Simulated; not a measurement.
Born–Oppenheimer molecular dynamics of CH₄Zn (6 atoms, charge 0, multiplicity 1). It goes on from the last frame of an earlier run, with new velocities.

All numbers below come from an electronic-structure code, RKS revPBE-D4/def2-SVP.

| Property | Result |
| --- | --- |
| ensemble | NVE (Milne-controlled integrator) |
| time step | 0.5 fs |
| steps asked | 166 |
| starting velocities drawn for | 700 K |
| seed | 598426 |

Frames 2.5 fs apart, positions in Å, forces in eV/Å.

Velocities at 35.0 fs (Å/ps):

```
C -4.82 6.39 7.99
Zn -0.74 -1.07 -1.46
H 26.81 16.58 5.67
H 0.91 -21.24 -1.48
H 29.13 -2.43 -9.79
H 48.85 0.14 5.46
```

```xyz
6
Properties=species:S:1:pos:R:3:forces:R:3 time_fs=35.0 energy_less_start_eV=0.016 T=669
C 0.128 -0.611 -0.597 -3.29 0.01 -2.30
Zn -0.030 0.623 0.917 0.14 -1.20 -0.96
H 1.153 -0.750 -0.817 2.16 0.55 -0.87
H -0.064 -1.707 -0.418 -0.79 0.47 0.33
H -0.513 -0.328 -1.672 1.81 -0.70 2.72
H 0.223 1.224 2.229 -0.03 0.87 1.09
6
Properties=species:S:1:pos:R:3:forces:R:3 time_fs=37.5 energy_less_start_eV=-0.323 T=1326
C 0.111 -0.596 -0.583 0.62 -1.60 -2.26
Zn -0.032 0.620 0.913 0.37 -0.52 0.20
H 1.250 -0.690 -0.818 -1.15 0.54 0.16
H -0.080 -1.732 -0.414 -0.30 1.43 0.15
H -0.393 -0.352 -1.619 0.70 -0.25 1.57
H 0.343 1.246 2.267 -0.23 0.41 0.17
6
Properties=species:S:1:pos:R:3:forces:R:3 time_fs=40.0 energy_less_start_eV=-0.062 T=819
C 0.097 -0.589 -0.578 3.99 -1.85 2.71
Zn -0.033 0.616 0.909 0.64 0.12 1.13
H 1.292 -0.601 -0.813 -2.00 0.04 0.70
H -0.116 -1.682 -0.400 -0.07 0.53 0.25
H -0.242 -0.385 -1.500 -2.05 1.21 -4.14
H 0.448 1.294 2.317 -0.51 -0.05 -0.65
6
Properties=species:S:1:pos:R:3:forces:R:3 time_fs=42.5 energy_less_start_eV=-0.214 T=1115
C 0.100 -0.590 -0.564 1.91 1.08 -0.55
Zn -0.034 0.613 0.906 0.70 0.63 1.57
H 1.226 -0.510 -0.768 -0.52 -0.49 0.63
H -0.159 -1.607 -0.371 -0.24 -1.46 0.40
H -0.189 -0.360 -1.571 -1.17 0.51 -1.11
H 0.523 1.339 2.331 -0.67 -0.28 -0.96
6
Properties=species:S:1:pos:R:3:forces:R:3 time_fs=45.0 energy_less_start_eV=0.064 T=576
C 0.111 -0.587 -0.552 -2.80 1.06 -3.49
Zn -0.034 0.610 0.905 0.55 0.97 1.68
H 1.140 -0.445 -0.690 2.73 -0.52 -0.03
H -0.213 -1.602 -0.321 0.15 -0.63 -0.03
H -0.209 -0.304 -1.715 0.04 -0.57 2.74
H 0.559 1.369 2.289 -0.68 -0.31 -0.86
6
Properties=species:S:1:pos:R:3:forces:R:3 time_fs=47.5 energy_less_start_eV=-0.012 T=723
C 0.112 -0.579 -0.556 -2.07 -0.18 -3.05
Zn -0.034 0.608 0.905 0.34 0.89 1.27
H 1.187 -0.414 -0.609 1.05 -0.83 -0.10
H -0.257 -1.631 -0.274 0.81 0.97 -0.57
H -0.229 -0.278 -1.714 0.39 -0.75 2.83
H 0.555 1.382 2.198 -0.52 -0.10 -0.38
6
Properties=species:S:1:pos:R:3:forces:R:3 time_fs=50.0 energy_less_start_eV=-0.197 T=1082
C 0.102 -0.572 -0.574 1.60 -0.78 1.02
Zn -0.034 0.606 0.906 0.09 0.34 0.29
H 1.294 -0.430 -0.535 -1.84 -0.93 -0.38
H -0.256 -1.613 -0.257 0.70 0.81 -0.57
H -0.232 -0.291 -1.560 -0.38 0.15 -0.87
H 0.521 1.390 2.086 -0.17 0.40 0.52
6
Properties=species:S:1:pos:R:3:forces:R:3 time_fs=52.5 energy_less_start_eV=0.078 T=548
C 0.101 -0.569 -0.586 3.72 -0.60 4.59
Zn -0.033 0.605 0.908 -0.16 -0.17 -0.51
H 1.304 -0.499 -0.485 -2.07 -0.47 -0.82
H -0.217 -1.554 -0.272 -0.12 -0.96 -0.03
H -0.263 -0.291 -1.471 -1.50 1.28 -4.47
H 0.477 1.423 2.005 0.14 0.91 1.25
6
Properties=species:S:1:pos:R:3:forces:R:3 time_fs=55.0 energy_less_start_eV=-0.229 T=1143
C 0.115 -0.567 -0.581 -0.96 1.22 -1.13
Zn -0.032 0.604 0.909 -0.06 0.16 -0.16
H 1.206 -0.596 -0.483 0.74 0.05 -0.96
H -0.185 -1.548 -0.291 -0.76 -1.54 0.10
H -0.359 -0.234 -1.587 1.05 -0.55 1.24
H 0.439 1.506 1.992 -0.02 0.67 0.92
6
Properties=species:S:1:pos:R:3:forces:R:3 time_fs=57.5 energy_less_start_eV=-0.010 T=720
C 0.124 -0.561 -0.578 -4.25 -0.47 -1.99
Zn -0.032 0.603 0.910 0.28 0.92 0.66
H 1.154 -0.694 -0.537 3.02 0.06 -0.92
H -0.192 -1.617 -0.308 -0.41 0.63 -0.40
H -0.404 -0.201 -1.656 1.70 -1.02 2.62
H 0.399 1.626 2.032 -0.34 -0.12 0.03
6
Properties=species:S:1:pos:R:3:forces:R:3 time_fs=60.0 energy_less_start_eV=-0.326 T=1331
C 0.116 -0.557 -0.585 0.13 -2.48 -0.68
Zn -0.031 0.603 0.912 0.53 1.39 1.10
H 1.244 -0.783 -0.644 -0.87 0.67 -0.49
H -0.224 -1.657 -0.346 -0.07 1.56 -0.40
H -0.354 -0.224 -1.581 0.75 -0.42 1.01
H 0.339 1.740 2.075 -0.47 -0.73 -0.55
6
Properties=species:S:1:pos:R:3:forces:R:3 time_fs=62.5 energy_less_start_eV=-0.061 T=818
C 0.108 -0.566 -0.593 4.12 -3.43 3.38
Zn -0.030 0.605 0.914 0.58 1.45 1.06
H 1.297 -0.835 -0.779 -2.34 0.92 0.35
H -0.263 -1.613 -0.406 -0.19 0.46 0.04
H -0.270 -0.263 -1.470 -1.75 1.58 -4.09
H 0.252 1.812 2.087 -0.42 -0.97 -0.74
```

Of the whole run (83 fs, mean temperature of the second half 989 K): The conserved energy stayed within 0.058 meV per atom of its start (net change 0.016 meV per atom), so the integration is sound. The system heated up, since it started high on the potential surface and ran downhill. A run of 0.083 ps of so small a system gives no equilibrium averages.

Time of the run: 3.7 min on 1 thread of Arm Neoverse V2, with other jobs on the host, peak memory 0.11 GiB.
